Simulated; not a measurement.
`C[Si](C)(C)C#Cc1sc(-c2sc(-c3sc(-c4sc(-c5sc(-c6sc(C#C[Si](C)(C)C)c7c6OCCO7)c6c5OCCO6)c5c4OCCO5)c4c3OCCO4)c3c2OCCO3)c2c1OCCO2`. Total charge 0; singlet. Geometry r2SCAN-D4/def2-SVP; atoms count from 1.

```xyz
108

C     0.018   -6.644   11.808
Si    1.760   -6.660   11.099
C     2.596   -5.005   11.416
C     2.760   -8.056   11.866
C     1.673   -6.941    9.285
C     1.623   -7.137    8.070
C     1.557   -7.345    6.689
S     0.979   -6.106    5.588
C     1.230   -7.115    4.183
C     0.952   -6.630    2.862
S     1.217   -4.953    2.440
C     0.612   -5.172    0.812
C     0.547   -4.077   -0.110
S     0.162   -2.459    0.443
C     0.335   -1.775   -1.163
C     0.130   -0.389   -1.436
S     0.235    0.287   -3.055
C    -0.165    1.902   -2.491
C    -0.254    3.026   -3.367
S    -0.662    4.636   -2.804
C    -0.579    5.315   -4.417
C    -0.850    6.704   -4.651
S    -2.097    7.550   -3.765
C    -1.786    9.063   -4.598
C    -2.496   10.231   -4.305
C    -3.129   11.255   -4.045
Si   -4.068   12.793   -3.681
C    -5.870   12.346   -3.381
C    -3.914   13.940   -5.164
C    -3.347   13.614   -2.150
C    -0.767    8.885   -5.531
C    -0.236    7.566   -5.554
O     0.808    7.219   -6.349
C     0.987    8.140   -7.419
C     0.965    9.566   -6.904
O    -0.301    9.878   -6.325
C    -0.240    4.330   -5.336
C    -0.051    3.054   -4.744
O     0.272    1.947   -5.467
C     0.015    2.119   -6.858
C     0.529    3.465   -7.332
O    -0.157    4.527   -6.676
C    -0.361    1.887   -1.113
C    -0.196    0.612   -0.526
O    -0.350    0.392    0.807
C    -1.029    1.466    1.454
C    -0.465    2.801    1.008
O    -0.677    2.994   -0.390
C     0.655   -2.786   -2.065
C     0.785   -4.072   -1.480
O     1.165   -5.162   -2.197
C     1.716   -4.808   -3.461
C     0.861   -3.762   -4.149
O     0.851   -2.555   -3.391
C     0.254   -6.501    0.617
C     0.444   -7.320    1.767
O     0.076   -8.625    1.800
C    -0.795   -8.974    0.729
C    -0.299   -8.392   -0.579
O    -0.308   -6.970   -0.525
C     1.725   -8.358    4.566
C     1.894   -8.491    5.972
O     2.370   -9.618    6.550
C     2.380  -10.725    5.652
C     2.926  -10.309    4.300
O     2.082   -9.336    3.695
H    -0.588   -5.844   11.353
H    -0.496   -7.601   11.619
H     0.038   -6.477   12.898
H     2.664   -4.800   12.498
H     2.033   -4.180   10.949
H     3.617   -4.990   11.002
H     2.292   -9.033   11.668
H     3.782   -8.084   11.455
H     2.834   -7.929   12.959
H    -5.970   11.651   -2.531
H    -6.311   11.859   -4.266
H    -6.465   13.247   -3.155
H    -4.458   14.884   -4.988
H    -4.328   13.472   -6.071
H    -2.860   14.187   -5.365
H    -3.891   14.543   -1.909
H    -3.410   12.947   -1.275
H    -2.286   13.870   -2.300
H     1.959    7.907   -7.878
H     0.190    7.997   -8.174
H     1.762    9.704   -6.149
H     1.121   10.284   -7.722
H    -1.073    2.045   -7.048
H     0.526    1.296   -7.377
H     1.615    3.544   -7.134
H     0.352    3.594   -8.409
H    -0.888    1.321    2.535
H    -2.110    1.416    1.221
H     0.618    2.845    1.228
H    -0.970    3.632    1.520
H     1.757   -5.733   -4.056
H     2.744   -4.421   -3.328
H    -0.173   -4.138   -4.266
H     1.266   -3.508   -5.139
H    -1.816   -8.601    0.941
H    -0.818  -10.073    0.690
H     0.726   -8.753   -0.789
H    -0.958   -8.679   -1.412
H     3.011  -11.498    6.114
H     1.353  -11.120    5.536
H     2.964  -11.166    3.612
H     3.948   -9.899    4.420
```

Single mean-field runs in def2-SVP are fitted with def2-universal-jkfit.

**Question.** Estimate the Mulliken populations of the heavy atoms from the PBE0/def2-SVP orbitals of the program.

**Answer.** 
| atom | charge (e) |
| --- | --- |
| C1 | -0.31 |
| Si2 | 0.52 |
| C3 | -0.32 |
| C4 | -0.32 |
| C5 | -0.42 |
| C6 | 0.18 |
| C7 | -0.25 |
| S8 | 0.18 |
| C9 | -0.17 |
| C10 | -0.18 |
| S11 | 0.16 |
| C12 | -0.18 |
| C13 | -0.19 |
| S14 | 0.18 |
| C15 | -0.14 |
| C16 | -0.14 |
| S17 | 0.20 |
| C18 | -0.14 |
| C19 | -0.14 |
| S20 | 0.18 |
| C21 | -0.20 |
| C22 | -0.18 |
| S23 | 0.18 |
| C24 | -0.25 |
| C25 | 0.18 |
| C26 | -0.43 |
| Si27 | 0.52 |
| C28 | -0.32 |
| C29 | -0.32 |
| C30 | -0.31 |
| C31 | 0.22 |
| C32 | 0.19 |
| O33 | -0.33 |
| C34 | 0.13 |
| C35 | 0.14 |
| O36 | -0.33 |
| C37 | 0.23 |
| C38 | 0.11 |
| O39 | -0.35 |
| C40 | 0.14 |
| C41 | 0.14 |
| O42 | -0.33 |
| C43 | 0.15 |
| C44 | 0.15 |
| O45 | -0.35 |
| C46 | 0.14 |
| C47 | 0.14 |
| O48 | -0.35 |
| C49 | 0.11 |
| C50 | 0.23 |
| O51 | -0.34 |
| C52 | 0.13 |
| C53 | 0.14 |
| O54 | -0.35 |
| C55 | 0.18 |
| C56 | 0.19 |
| O57 | -0.33 |
| C58 | 0.13 |
| C59 | 0.14 |
| O60 | -0.33 |
| C61 | 0.18 |
| C62 | 0.22 |
| O63 | -0.33 |
| C64 | 0.13 |
| C65 | 0.13 |
| O66 | -0.33 |
Mulliken values depend strongly on the basis.

**Question.** And the Mayer bond orders between heavy atoms (over 0.3, the first 40 of 77)?

**Answer.** C1–Si2 1.02 (1.88 Å); Si2–C3 1.02 (1.88 Å); Si2–C4 1.02 (1.88 Å); Si2–C5 0.86 (1.84 Å); C5–C6 2.70 (1.23 Å); C6–C7 1.06 (1.40 Å); C7–S8 1.07 (1.76 Å); C7–C62 1.46 (1.39 Å); S8–C9 1.12 (1.75 Å); C9–C10 1.11 (1.43 Å); C9–C61 1.48 (1.39 Å); C10–S11 1.10 (1.75 Å); C10–C56 1.50 (1.39 Å); S11–C12 1.10 (1.75 Å); C12–C13 1.11 (1.43 Å); C12–C55 1.50 (1.39 Å); C13–S14 1.09 (1.75 Å); C13–C50 1.49 (1.39 Å); S14–C15 1.10 (1.75 Å); C15–C16 1.24 (1.43 Å); C15–C49 1.45 (1.39 Å); C16–S17 1.08 (1.76 Å); C16–C44 1.44 (1.39 Å); S17–C18 1.08 (1.76 Å); C18–C19 1.24 (1.43 Å); C18–C43 1.44 (1.39 Å); C19–S20 1.10 (1.75 Å); C19–C38 1.45 (1.39 Å); S20–C21 1.09 (1.75 Å); C21–C22 1.11 (1.43 Å); C21–C37 1.49 (1.39 Å); C22–S23 1.12 (1.75 Å); C22–C32 1.48 (1.39 Å); S23–C24 1.07 (1.76 Å); C24–C25 1.05 (1.40 Å); C24–C31 1.46 (1.39 Å); C25–C26 2.70 (1.23 Å); C26–Si27 0.86 (1.84 Å); Si27–C28 1.02 (1.88 Å); Si27–C29 1.02 (1.88 Å).
